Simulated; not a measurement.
Reactions of `BSBC`.

Gas-phase electronic energies from the program, PBE0-D4/def2-TZVP geometries. CBS: MP2 limit from def2 TZ/QZ plus the TZ coupled-cluster correction, frozen cores. This one scheme is used for every species, atoms too. Open shells (•) are unrestricted, without spin–orbit coupling. Spin–orbit coupling would lower the free atoms: a little for B, C, S. For Ga outer-core shells are correlated without core-valence functions, so the limit isn't a true one: a few kJ/mol of doubt a bond, and 10 to 20 or more in all where bonds break to atoms. Scalar relativity is left out up to krypton. One conformer a species, not always the lowest. Close contacts that the SMILES don't draw, and that count in the energies: H···Al 1.95 Å in `CB[NH][AlH2]`.

(1) Order these by ΔE at CCSD(T)/CBS, lowest first. (An estimate is asked.)
A. `BSBC` + `[NH2][AlH2]` → `CB[NH][AlH2]` + `BS`
B. `BSBC` + `CCO` → `CBOCC` + `BS`
C. `BSBC` + `NB(F)S` → `CNB(F)S` + `BSB`
D. `BSBC` → 2 B• + C• + 6 H• + S•
E. `BSBC` + `[SH][GaH][Cl]` → `B[S][GaH][Cl]` + `CBS`
F. `BSBC` + `O[SiH](O)F` → `BO[SiH](O)F` + `CBS`
G. `BSBC` + `CC[Si]O` → `CC[Si]OC` + `BSB`

Largest T1 diagnostic: 0.015, for `BS`.

Answers

(1) B (-0.86 eV), F (-0.59 eV), A (-0.49 eV), E (-0.15 eV), C (+0.88 eV), G (+1.15 eV), D (+37.55 eV).

Wall times of runs on species here (5 to 14 atoms): PBE0-D4/def2-TZVP relaxation (16 runs), 4.1 to 66 s each; PBE0-D4/def2-TZVP vibrational analysis (14 runs), 8 s to 5 min each. They ran on 2 to 4 threads of various AMD EPYC, Arm Neoverse and Intel Xeon processors (where recorded). Some hosts were shared, and the program was a development build.
